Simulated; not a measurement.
Saddle point of CH5NOSi, closed shell (CH₅NOSi ([NH][C]([OH])[SiH3]) → CH₅NOSi ([NH2][C]([O])[SiH3]); bonds formed: H1–N5; bonds broken: H1–O2), PBE0-D4/def2-TZVP structure:

```json
{"atom": "H1", "x (Å)": "-1.1165", "y (Å)": "-1.6099", "z (Å)": "-0.9667"}
{"atom": "O2", "x (Å)": "-0.0742", "y (Å)": "-1.7930", "z (Å)": "-0.1765"}
{"atom": "C3", "x (Å)": "-0.2436", "y (Å)": "-0.5198", "z (Å)": "-0.2237"}
{"atom": "Si4", "x (Å)": "0.8789", "y (Å)": "0.6819", "z (Å)": "0.7225"}
{"atom": "N5", "x (Å)": "-1.2667", "y (Å)": "-0.2969", "z (Å)": "-0.9965"}
{"atom": "H6", "x (Å)": "0.4426", "y (Å)": "2.0720", "z (Å)": "0.4421"}
{"atom": "H7", "x (Å)": "0.7536", "y (Å)": "0.3826", "z (Å)": "2.1677"}
{"atom": "H8", "x (Å)": "2.2699", "y (Å)": "0.4722", "z (Å)": "0.2597"}
{"atom": "H9", "x (Å)": "-1.6439", "y (Å)": "0.6109", "z (Å)": "-1.2286"}
```

Energies are electronic, without zero-point energy. Barriers and step energies count from the start structure reached by relaxing down the imaginary mode; all methods use the PBE0-D4 structures, on which another method's saddle can fall below an end. Computed with an electronic-structure code (basis: def2-TZVPP, with def2-QZVPP for the basis limit); correlated methods freeze the cores. B3LYP uses VWN-RPA correlation. Extrapolation: Hartree–Fock as exp(−7.88 √X), correlation as X^−2.97.

```tsv
method	barrier (eV)	step energy (eV)
SPW92	?	-0.503
PBE-D4	1.203	-0.510
BLYP-D4	1.313	-0.504
r2SCAN-D4	1.340	-0.499
B97M-V	1.498	-0.476
PBE0-D4	1.392	-0.489
B3LYP-D4	?	-0.490
r2SCAN0-D4	?	-0.481
BHLYP-D4	1.673	-0.472
CAM-B3LYP-D4	1.473	-0.480
wB97X-V	1.482	-0.470
wB97M-V	1.473	-0.436
B2PLYP	1.433	-0.470
PBE-QIDH	1.458	-0.462
RPA on PBE	1.452	-0.377
HF	2.035	-0.461
MP2	1.393	-0.420
CCSD	1.614	-0.385
CCSD(T)	1.500	-0.383
```

Q: Fill in the withheld barriers. (An estimate is asked for; the value comes from the calculation.)

A: Computed: B3LYP-D4 1.452; SPW92 1.044; r2SCAN0-D4 1.473 eV. Each is the energy of the saddle less that of the start structure, by the same method.

For comparison, the barrier by CCSD(T) at an estimated basis limit (MP2 extrapolated from triple and quadruple zeta, plus CCSD(T) − MP2 in triple zeta) is 1.480 eV.

The T1 diagnostic stays at or below 0.020.

Labels in which every atom is bracketed show which atoms are joined, not bond orders.

For scale, one of the runs: CCSD(T)/def2-TZVPP, 205 basis functions, launched by `dft run in.yaml --threads 4 --pin off --events-out ev --progress --plain --max-ram 9574MiB`. Time: 29 s of wall clock on 4 CPU threads of an Intel Xeon Platinum 8175M; the host was shared. Peak host memory: 2.7 GiB.
